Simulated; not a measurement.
The gradient vanishes at this geometry of [SeH3]−.

```xyz
4

Se    -0.4553     0.0000     0.0000
H     -0.2752     0.0000     1.8170
H     -0.2752     0.0000    -1.8170
H      1.0057     0.0000     0.0000
```
Charge -1, spin multiplicity 1.

Q: A frequency calculation with B3LYP (VWN5)-D3(BJ)/def2-TZVPD, restricted follows. What does it show?

A: Minimum. Modes (cm⁻¹): 418, 742, 798, 996, 1310, 2440. The finite-difference Hessian keeps the D3 coordination weights fixed.
